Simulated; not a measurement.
BH6SbSi, SMILES `[BH2][SbH][SiH3]`. Charge 0, multiplicity 1. Sb: def2 effective core potential.

Z-matrix (Å, degrees):
```
Si
Sb 1 2.564
H 1 1.486 2 108.9
H 1 1.486 2 107.0 3 -118.2
H 1 1.486 2 113.7 3 121.3
B 2 2.199 1 89.7 3 -166.3
H 2 1.705 1 95.6 3 -69.7
H 6 1.193 2 121.6 1 123.3
H 6 1.195 2 118.2 1 -60.5
```

Question: What are the harmonic wavenumbers in cm⁻¹ at PBE0-D4/def2-TZVP (finite differences of forces, unscaled)? (Estimate.)

Answer: The calculation gave: 48, 91, 234, 310, 423, 458, 516, 532, 626, 707, 861, 890, 932, 948, 1147, 1967, 2218, 2232, 2237, 2592, 2698.

Question: Is this a minimum?

Answer: Yes, all 21 modes are real.

Question: Give the ideal-gas thermochemistry at 298.15 K and 1 bar (rigid rotor, harmonic oscillator; point group C1, symmetry number 1).

Answer: Zero-point energy 135.6 kJ/mol; H(298) − E = 155.9 kJ/mol; entropy 349.9 J/(mol·K), of which translation 172.7, rotation 110.7, vibration 66.5; G(298) − E = 51.6 kJ/mol. Modes under 100 cm⁻¹ are hindered rotations or soft bends, so the harmonic entropy is rough.

Question: Rotational constants (cm⁻¹)?

Answer: 0.2359, 0.09198, 0.07022.

Wall times of runs on this molecule (9 atoms): PBE0-D4/def2-TZVP relaxation, 30 s; PBE0-D4/def2-TZVP vibrational analysis, 2.6 min. They ran on 2 threads of Arm Neoverse V1. The hosts were shared, and the program was a development build.
